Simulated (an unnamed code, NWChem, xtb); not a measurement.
**Loss of C2H6: C2H6SSi → SiS + C2H6**

Species: C2H6SSi `C[Si]SC`, singlet; SiS, singlet; C2H6 (ethane) `CC`, singlet. 

Shapes, held fixed at every level: PBE0-D4/def2-TZVP; SiS at the measured bond length. Flexible molecules stand in one conformer, not always the lowest. Programs: unnamed code, NWChem 7.3.0, xtb 6.7.1. A level may come from different programs for different species; with the same settings they agree closely. Electronic energies: no zero-point or thermal term.

| level | kind | ΔE (kJ/mol) |
| --- | --- | --- |
| GFN0-xTB | semi-empirical | -159.3 |
| HF/STO-3G | Hartree–Fock | +59.0 |
| HF/3-21G | Hartree–Fock | -52.9 |
| HF/def2-SVP | Hartree–Fock | -81.3 |
| B3LYP/6-31G* (spherical functions) | global hybrid | -64.2 |
| PBE0/def2-SVP | global hybrid | -44.8 |

PBE0/def2-SVP gives ΔE = -44.8 kJ/mol; the levels span -159.3 to +59.0. They disagree on the sign: 1 of 6 are positive. GFN0-xTB strays far from the other rows. The median of the levels is -58.5. No measured value is set beside it here. Rows in sets without polarisation functions are far from converged.
